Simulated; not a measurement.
Reactions of trisilane (`[SiH3][SiH2][SiH3]`).

Program: an electronic-structure code. Geometries: PBE0-D4/def2-TZVP. ΔE: electronic, gas phase. CBS: MP2 limit from def2 TZ/QZ plus the TZ coupled-cluster correction, frozen cores. This one scheme is used for every species, atoms too. DFT in def2-TZVPP. B3LYP here is the variant with VWN-RPA as its local correlation; programs differ in this. No spin–orbit coupling; open shells (•) take unrestricted orbitals. For Ge outer-core shells are correlated without core-valence functions, so the limit isn't a true one: a few kJ/mol of doubt a bond, and 10 to 20 or more in all where bonds break to atoms. Scalar relativity is left out up to krypton. Each species was taken in one conformer, which may not be the lowest.

```json
{"reaction": "trisilane + `[OH][GeH]([F])[SH]` → `[OH][GeH]([F])[S][SiH3]` + disilane", "PBE0-D4 (kJ/mol)": "-46", "CCSD/CBS(def2) (kJ/mol)": "-55", "B3LYP-D4 (kJ/mol)": "-52"}
{"reaction": "trisilane + `NCOCO` → `OCOC[SiH3]` + `N[SiH2][SiH3]`", "PBE0-D4 (kJ/mol)": "-54", "CCSD/CBS(def2) (kJ/mol)": "-71", "B3LYP-D4 (kJ/mol)": "-69"}
{"reaction": "trisilane → H• + `[SiH3][SiH][SiH3]`•", "PBE0-D4 (kJ/mol)": "360", "CCSD/CBS(def2) (kJ/mol)": "381", "B3LYP-D4 (kJ/mol)": "374"}
{"reaction": "trisilane + `COCF` → `FC[SiH]([SiH3])[SiH3]` + CH₃OH", "PBE0-D4 (kJ/mol)": "-4", "CCSD/CBS(def2) (kJ/mol)": "-6", "B3LYP-D4 (kJ/mol)": "-4"}
{"reaction": "trisilane + `B1CN1` → `[SiH3]N1BC1` + disilane", "PBE0-D4 (kJ/mol)": "-47", "CCSD/CBS(def2) (kJ/mol)": "-66", "B3LYP-D4 (kJ/mol)": "-63"}
{"reaction": "trisilane + `CB(O)S` → `CB(S)O[SiH3]` + disilane", "PBE0-D4 (kJ/mol)": "-59", "CCSD/CBS(def2) (kJ/mol)": "-80", "B3LYP-D4 (kJ/mol)": "-79"}
{"reaction": "trisilane + `CBO` → `CBO[SiH2][SiH3]` + SiH₄", "PBE0-D4 (kJ/mol)": "-47", "CCSD/CBS(def2) (kJ/mol)": "-67", "B3LYP-D4 (kJ/mol)": "-67"}
{"reaction": "trisilane + `OC(F)F` → `FC(F)O[SiH3]` + disilane", "PBE0-D4 (kJ/mol)": "-53", "CCSD/CBS(def2) (kJ/mol)": "-75", "B3LYP-D4 (kJ/mol)": "-72"}
{"reaction": "trisilane + NH₃ → `N[SiH2][SiH3]` + SiH₄", "PBE0-D4 (kJ/mol)": "-16", "CCSD/CBS(def2) (kJ/mol)": "-31", "B3LYP-D4 (kJ/mol)": "-30"}
{"reaction": "trisilane → `[SiH3]`• + `[SiH2][SiH3]`•", "PBE0-D4 (kJ/mol)": "315", "CCSD/CBS(def2) (kJ/mol)": "321", "B3LYP-D4 (kJ/mol)": "310"}
```

Question: Give the CCSD(T)/CBS values in the same order. (Estimate.)

Answer: The calculation gave: -55, -70, 382, -6, -63, -77, -64, -72, -28, 328 kJ/mol.

Largest T1 diagnostic: 0.015, for `[SiH2][SiH3]`•.

Wall times of runs on species here (4 to 14 atoms): PBE0-D4/def2-TZVPP single point (23 runs), 0.45 to 7.5 s each on 2 to 4 threads, plus one NVIDIA H100 GPU for one of the runs; B3LYP-D4/def2-TZVPP single point (23 runs), 0.65 to 11 s each on 2 to 4 threads, plus one NVIDIA H100 GPU for one of the runs; PBE0-D4/def2-TZVP relaxation (23 runs), 2 s to 3.9 min each on 2 to 4 threads, plus one NVIDIA H100 GPU for one of the runs; CCSD(T)/def2-TZVPP single point (23 runs), 1 s to 18 min each on 2 to 4 threads, plus one NVIDIA H100 GPU for 2 of the runs; PBE0-D4/def2-TZVP vibrational analysis (18 runs), 7.5 s to 4.1 min each on 2 to 4 threads. They ran on various AMD EPYC, Arm Neoverse and Intel Xeon processors (where recorded). Some hosts and some GPUs were shared, so the times are rough. The program was a development build.
